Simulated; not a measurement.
Calculated with an electronic-structure code (gas phase, PBE0-D4/def2-TZVP geometries, no zero-point term in ΔE). CCSD(T)/CBS is the MP2 limit (def2-TZVPP, def2-QZVPP) plus CCSD(T) − MP2 in def2-TZVPP, frozen cores. This one scheme is used for every species. DFT in def2-TZVPP. B3LYP here is the variant with VWN-RPA as its local correlation; programs differ in this. HSE06 is defined as in plane-wave codes. def2 core potentials past Kr. For In outer-core shells are correlated without core-valence functions, which leaves a few kJ/mol of doubt a bond. Each species was taken in one conformer, which may not be the lowest.

`C[O][In]([SH])[Cl]` + NH₃ → `C[O][In]([NH2])[SH]` + HCl  (ligand exchange at the In–Cl bond)

```csv
level,ΔE (kJ/mol),difference from CCSD(T)/CBS
LDA (SPW92),101.6,-5.9
PBE-D4,108.5,1.0
revPBE-D4,107.6,0.1
r2SCAN-D4,113.7,6.2
B97M-V,120.0,12.5
PBE0-D4,113.4,5.9
B3LYP-D4,112.7,5.2
r2SCANh-D4,114.9,7.4
r2SCAN0-D4,116.7,9.2
HSE06-D4,113.7,6.2
BHLYP-D4,119.7,12.2
ωB97X-V,111.4,3.9
ωB97M-V,112.0,4.5
B2PLYP,111.6,4.1
PBE-QIDH,113.5,6.0
revPBE,111.1,3.6
BLYP,110.5,3.0
r2SCAN,114.0,6.5
PBE0,114.1,6.6
B3LYP,113.9,6.4
r2SCANh,115.2,7.7
HSE06,114.3,6.8
BHLYP,119.6,12.1
CAM-B3LYP,111.0,3.5
LC-ωPBE,108.8,1.3
RPA@PBE/def2-TZVPP,101.0,-6.5
HF/def2-SVP,137.0,29.5
MP2/def2-SVP,114.7,7.2
CCSD/def2-SVP,116.0,8.5
CCSD(T)/def2-SVP,114.2,6.7
MP2/def2-TZVPP,106.4,-1.1
SCS-MP2/def2-TZVPP,107.0,-0.5
CCSD/def2-TZVPP,107.8,0.3
CCSD(T)/def2-TZVPP,105.8,-1.7
HF/def2-QZVPP,129.5,22.0
MP2/def2-QZVPP,107.3,-0.2
SCS-MP2/def2-QZVPP,108.1,0.6
HF/CBS(def2),129.5,22.0
MP2/CBS(def2),108.1,0.6
CCSD/CBS(def2),109.4,1.9
CCSD(T)/CBS,107.5,0
```

Largest T1 diagnostic among the species: 0.015.

Leaving LDA and LC-ωPBE aside and taking each functional with its dispersion term where it has one, the values spread over 12.4 kJ/mol, from revPBE-D4 to B97M-V. LDA lies −7.7 kJ/mol from PBE without D4. From BLYP to BHLYP (50 % exact exchange), in def2-TZVPP and without D4, ΔE moves by +9.1 kJ/mol. At CCSD(T), def2-SVP lies +6.7 kJ/mol from the extrapolated value and def2-TZVPP −1.7 kJ/mol.

CCSD(T)/CBS has its own doubt, a few kJ/mol and more with outer-core shells, so smaller differences from it don't rank the levels.

Wall-clock times of runs on species here (2 to 11 atoms): revPBE-D4/def2-TZVPP single point (4 runs), 0.2 to 6 s each on 2 to 4 threads; BHLYP-D4/def2-TZVPP single point (4 runs), 0.25 to 8.5 s each on 2 to 4 threads; r2SCAN0-D4/def2-TZVPP single point (4 runs), 0.55 to 12 s each on 2 to 4 threads; CCSD(T)/def2-QZVPP single point (2 runs), 0.95 to 10 s each on 2 threads; MP2/def2-QZVPP single point (2 runs), 21 to 42 s each on 4 threads; CCSD(T)/def2-TZVPP single point (4 runs), 0.25 s to 6.9 min each on 2 to 4 threads. They ran on AMD EPYC 7R13 or Arm Neoverse V2 (where recorded). Some hosts were shared, so the times are rough. The program was a development build.
